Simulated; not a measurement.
Two members of one family (Series GevinylX3), computed with an electronic-structure code in the gas phase. The two geometries come from different levels. Binding counts from free atoms in the multiplicity of their measured ground term, without zero-point energy. A dash marks a value that wasn't run or was left out as unsound. The structures are stationary points that may keep the symmetry of their start. Remarks come from the PBE and PBE0 runs and from stability tests at other levels; not every state was tested. HOMO above LUMO (over both spins in singlets and doublets, within one spin in higher multiplets; at PBE or PBE0), or a gap under 0.15 eV within one spin, warns that the state may not be the lowest or that an electron is smeared out.

First: Ge(vinyl)F3 (singlet, charge 0, PBE0-D4/def2-SVP geometry).

```csv
atom,x (Å),y (Å),z (Å)
Ge1,0.075,-1.227,-0.168
C2,0.060,0.643,-0.525
C3,-0.136,1.502,0.479
H4,0.213,0.985,-1.553
H5,-0.289,1.163,1.507
H6,-0.151,2.583,0.306
F7,-0.150,-1.504,1.515
F8,1.534,-2.027,-0.596
F9,-1.156,-2.119,-0.966
```

```
              level  HOMO (eV)  LUMO (eV)  gap (eV)  vertical triplet (eV)  binding per atom (eV)
    PBE-D4/def2-SVP      -7.96      -2.38      5.58                      –                   4.33
   PBE-D4/def2-TZVP      -8.07      -2.55      5.52                   4.38                   4.30
r2SCAN-D4/def2-TZVP      -8.32      -2.36      5.96                   4.06                   4.21
     B3LYP-D4/6-31G      -9.05      -1.65      7.40                      –                   4.02
   PBE0-D4/def2-SVP      -9.24      -1.44      7.80                      –                   4.19
```

Second: Ge(vinyl)(NHMe)3 (singlet, charge 0, r2SCAN-D4/def2-SVP geometry).

Cartesian coordinates in Å:
```
Ge -0.138 -0.073 0.113
C -0.493 -1.473 1.407
C -0.582 -1.217 2.721
H -0.655 -2.499 1.051
H -0.433 -0.204 3.112
H -0.807 -2.000 3.455
N 0.734 1.284 0.995
C 2.031 1.077 1.613
H 0.681 2.167 0.492
H 2.248 1.866 2.356
H 2.032 0.120 2.160
H 2.885 1.045 0.905
N -1.534 0.848 -0.637
C -2.519 0.167 -1.459
H -1.955 1.520 0.001
H -3.032 0.876 -2.132
H -2.005 -0.573 -2.095
H -3.302 -0.378 -0.891
N 0.645 -0.904 -1.322
C 1.158 -0.144 -2.444
H 1.198 -1.729 -1.103
H 1.166 -0.749 -3.369
H 0.494 0.717 -2.627
H 2.185 0.256 -2.302
```

Question: Estimate how these quantities change from the first to the second (second minus first).

Answer: 
| level | Δ HOMO (eV) | Δ LUMO (eV) | Δ gap (eV) | Δ vertical triplet (eV) | Δ binding per atom (eV) |
| --- | --- | --- | --- | --- | --- |
| PBE-D4/def2-SVP | 3.40 | 1.25 | -2.16 | – | -0.33 |
| PBE-D4/def2-TZVP | 3.27 | 1.18 | -2.09 | -0.41 | -0.32 |
| r2SCAN-D4/def2-TZVP | 3.26 | 1.18 | -2.08 | -0.21 | -0.33 |
| B3LYP-D4/6-31G | 3.49 | 1.48 | -2.01 | – | -0.20 |
| PBE0-D4/def2-SVP | 3.26 | 1.27 | -1.99 | – | -0.26 |

Remarks: gap within one spin near zero at PBE or PBE0 (triplet).

Run times: 20 timed runs behind this (inputs of 9 to 24 atoms) needed 1 to 48 s of wall time each (median 5.8 s), on 4 threads of Arm Neoverse V2 or Intel Xeon Platinum 8259CL. For example: PBE-D4/def2-SVP single point (2 runs, 9 to 24 atoms), 1 to 3.2 s each; B3LYP-D4/6-31G single point (2 runs, 9 to 24 atoms), 1.4 to 3 s each; PBE-D4/def2-TZVP single point (6 runs, 9 to 24 atoms), 2.7 to 16 s each; PBE0-D4/def2-TZVP single point (2 runs, 9 to 24 atoms), 3.5 to 12 s each; r2SCAN-D4/def2-SVP relaxation (24 atoms), 45 s; PBE0-D4/def2-SVP relaxation (9 atoms), 48 s. Launch command of the longest: `dft run in.yaml --threads 4 --pin off --events-out ev --progress --plain --max-ram 8704MiB`. The times give a sense of scale, and aren't a controlled comparison. The hosts were shared, and the program was a development build.
